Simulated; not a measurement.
Species: Lr II. Configuration: [Rn] 5f14 7s2 (the NIST ground configuration). Calculated with a radial shooting solver on a logarithmic mesh with Libxc functionals: scalar-relativistic Kohn-Sham, PBE, spin-unpolarised, spherical densities, point nucleus; hard spherical wall at 2.5 bohr.

Radial electron density D(r) = 4 pi r^2 rho(r):

r (bohr)  D(r) (e/bohr)
0.001655          71.16
0.001897          80.81
0.002156          90.47
0.00247           101.2
0.002829          112.0
0.003242          122.7
0.003714          132.7
0.004255          141.6
0.004875          148.7
0.005585          153.5
0.006398          155.6
0.007331          154.8
0.008398          151.4
0.009622          146.0
0.01102           140.0
0.01263           135.1
0.01447           133.3
0.01658           136.7
0.01899           146.1
0.02176           161.1
0.02493           179.4
0.02856           196.6
0.03272           207.9
0.03719           209.4
0.04261           200.8
0.04882           185.4
0.05593           171.0
0.06407           166.0
0.07341           174.3
0.0841            191.3
0.09636           205.0
0.1104            202.9
0.1265            182.6
0.1449            154.6
0.166             136.5
0.1902            137.7
0.2179            150.4
0.2496            155.7
0.286             140.6
0.3277            109.4
0.3754            78.56
0.4301            61.20
0.4928            57.21
0.5646            57.46
0.6417            54.69
0.7351            47.52
0.8422            38.76
0.9649            30.74
1.105             23.96
1.267             18.32
1.451             13.91
1.662             10.41
1.905             6.684
2.182             2.364

D(r) has 5 maxima, at r = 0.00661, 0.0357, 0.102, 0.244, 0.551 bohr, and minima at 0.0142, 0.0631, 0.176, 0.497 bohr, inside which lie 1.80, 10.66, 30.23, 63.84 electrons.

The run behind this needed 0.22 s on one thread (processor not recorded).
